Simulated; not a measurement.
A set of 12 reactions (substitution), with CCSD(T)/CBS values in kJ/mol:

```
                                                                      reaction     ΔE
                                            `NC(O)CO` + NH₃ → `NC(N)O` + CH₃OH   33.6
                                        `BC(F)OC` + H₂Te → `COC(F)[TeH]` + BH₃   35.8
                                            `CCCC=O` + CH₃OH → `COCC=O` + `CC`   41.8
                       `O[C]1([GaH2])C=N1` + CH₃NH₂ → `CNC1(O)C=N1` + `[GaH3]`   21.7
                `C[CH](O)[GeH3]` + `N=C(N)Cl` → `C/N=C(/N)Cl` + `O[CH2][GeH3]`   37.0
                                          `OCC[SiH3]` + HI → `[SiH3]CCI` + H₂O  -53.2
  `CN1BC1[SiH3]` + `[OH][Ga]([OH])[OH]` → `C[O][Ga]([OH])[OH]` + `[SiH3]C1BN1`   51.7
                         `CB(F)[CH2][AlH2]` + `OCS` → `[AlH2][CH2]OCS` + `CBF`  122.6
                     `C=CC(C)=[Se]` + `CB[SiH2]O` → `CB[SiH2]OC` + `C=CC=[Se]`   82.3
`CC(C)[O][In]([Cl])[Cl]` + `BNC(C)C` → `BN(C(C)C)C(C)C` + `[OH][In]([Cl])[Cl]`   -5.4
                                   `C=CC(C)=[Se]` + H–F → `CC(F)=[Se]` + `C=C`   59.7
                                       `CN1BC1[SiH3]` + H–F → `CN1BC1F` + SiH₄   52.4
```

Computed with an electronic-structure code on PBE0-D4/def2-TZVP structures; ΔE is electronic, products minus reactants. CCSD(T)/CBS adds triple-zeta CCSD(T) − MP2 to the extrapolated MP2 energy (def2 sets, frozen cores). This one scheme is used for every species. Functionals use def2-TZVPP. B3LYP here is the variant with VWN-RPA as its local correlation; programs differ in this. def2 core potentials past Kr. For Ga, Ge, I, In, Se, Te outer-core shells are correlated without core-valence functions, which leaves a few kJ/mol of doubt a bond. Scalar relativity is left out up to krypton. Each species was taken in one conformer, which may not be the lowest.

**Question.** Give the mean, mean absolute and largest difference (level minus CCSD(T)/CBS, kJ/mol) for: PBE0-D4, B3LYP-D4, ωB97X-V, B2PLYP, PBE, r2SCAN, PBE0, MP2/def2-TZVPP, SCS-MP2/def2-TZVPP, CCSD/def2-TZVPP, CCSD(T)/def2-TZVPP, HF/def2-QZVPP, MP2/def2-QZVPP, MP2/CBS(def2). (Best estimate.)

**Answer.** The program gave:
```json
{"level": "PBE0-D4", "mean": "-1.7", "mean absolute": "5.3", "largest": "-11.9"}
{"level": "B3LYP-D4", "mean": "-4.6", "mean absolute": "8.1", "largest": "-15.8"}
{"level": "ωB97X-V", "mean": "-5.0", "mean absolute": "9.8", "largest": "-24.0"}
{"level": "B2PLYP", "mean": "-3.4", "mean absolute": "7.5", "largest": "-15.8"}
{"level": "PBE", "mean": "-3.8", "mean absolute": "8.7", "largest": "-21.6"}
{"level": "r2SCAN", "mean": "-2.7", "mean absolute": "7.5", "largest": "-19.8"}
{"level": "PBE0", "mean": "-2.2", "mean absolute": "7.7", "largest": "-15.4"}
{"level": "MP2/def2-TZVPP", "mean": "1.5", "mean absolute": "3.8", "largest": "9.2"}
{"level": "SCS-MP2/def2-TZVPP", "mean": "-1.5", "mean absolute": "2.5", "largest": "-5.0"}
{"level": "CCSD/def2-TZVPP", "mean": "-1.2", "mean absolute": "4.9", "largest": "13.2"}
{"level": "CCSD(T)/def2-TZVPP", "mean": "-1.1", "mean absolute": "3.4", "largest": "9.2"}
{"level": "HF/def2-QZVPP", "mean": "-6.7", "mean absolute": "17.4", "largest": "-30.2"}
{"level": "MP2/def2-QZVPP", "mean": "2.0", "mean absolute": "5.4", "largest": "10.9"}
{"level": "MP2/CBS(def2)", "mean": "2.5", "mean absolute": "6.6", "largest": "12.3"}
```

The largest T1 diagnostic in the set is 0.018, for `C=CC=[Se]` (customary mark 0.02).

CCSD(T)/CBS is a level of theory with its own doubt, and the functionals carry their triple-zeta basis error, so these figures describe this set and don't rank the functionals.

Wall times of runs on species here (2 to 24 atoms): PBE0-D4/def2-TZVPP single point (44 runs), 0.15 to 9.6 s each on 2 to 4 threads, plus one NVIDIA H100 GPU for 2 of the runs; B3LYP-D4/def2-TZVPP single point (44 runs), 0.25 to 16 s each on 2 to 4 threads, plus one NVIDIA H100 GPU for 2 of the runs; CCSD(T)/def2-QZVPP single point (13 runs), 0.75 s to 4.8 min each on 2 threads, plus one NVIDIA H100 GPU for 3 of the runs; PBE0-D4/def2-TZVP relaxation (44 runs), 0.76 s to 2.2 min each on 2 to 4 threads, plus one NVIDIA H100 GPU for 3 of the runs; CCSD(T)/def2-TZVPP single point (44 runs), 0.25 s to 11 min each on 2 to 4 threads, plus one NVIDIA H100 GPU for 4 of the runs; PBE0-D4/def2-TZVP vibrational analysis (38 runs), 0.8 s to 9.2 min each on 2 to 4 threads. They ran on various AMD EPYC, Arm Neoverse and Intel Xeon processors (where recorded). Some hosts and some GPUs were shared, so the times are rough. The program was a development build.
